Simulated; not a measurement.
Md11+, 90 electrons, occupied as [Hg] 5f6 6p4 (not the ground configuration). Method: scalar-relativistic Kohn-Sham, PBE, spin-polarised, spherical densities, finite nucleus; open shells are filled with parallel spins first (spin-orbit coupling, left out, can overturn this in heavy ions); Fermi nuclear charge, rms radius 5.89 fm (estimated from 0.836 A^(1/3) + 0.57 fm); computed with a radial shooting solver on a logarithmic mesh with Libxc functionals.

Unscreened Slater integrals over Kohn-Sham orbitals (eV). They are taken over the spin-up orbitals.

| integral | value |
|---|---|
| F0(6p,6p) | 19.184 |
| F2(6p,6p) | 10.608 |
| F0(6p,5f) | 21.913 |
| F2(6p,5f) | 9.5668 |
| G2(6p,5f) | 4.8647 |
| G4(6p,5f) | 3.9253 |
| F0(6p,6s) | 20.444 |
| G1(6p,6s) | 12.888 |
| F0(6p,5d) | 22.867 |
| F2(6p,5d) | 8.4413 |
| G1(6p,5d) | 2.4231 |
| G3(6p,5d) | 2.4198 |
| F0(5f,5f) | 28.306 |
| F2(5f,5f) | 14.637 |
| F4(5f,5f) | 9.8070 |
| F6(5f,5f) | 7.3012 |
| F0(5f,6s) | 24.320 |
| G3(5f,6s) | 6.6537 |
| F0(5f,5d) | 30.881 |
| F2(5f,5d) | 15.700 |
| F4(5f,5d) | 10.482 |
| G1(5f,5d) | 19.355 |
| G3(5f,5d) | 12.178 |
| G5(5f,5d) | 8.7819 |
| F0(6s,6s) | 22.174 |
| F0(6s,5d) | 25.673 |
| G2(6s,5d) | 4.5487 |
| F0(5d,5d) | 34.437 |
| F2(5d,5d) | 18.276 |
| F4(5d,5d) | 12.534 |

Derived for the open shells (J is the average intra-shell exchange parameter used in DFT+U). 5f: F4/F2 = 0.670, F6/F2 = 0.499, J = (286 F2 + 195 F4 + 250 F6)/6435 = 1.231 eV. 6p: J = F2/5 = 2.122 eV.

Time and hardware: the calculation behind this took 0.33 s on one thread (processor not recorded).
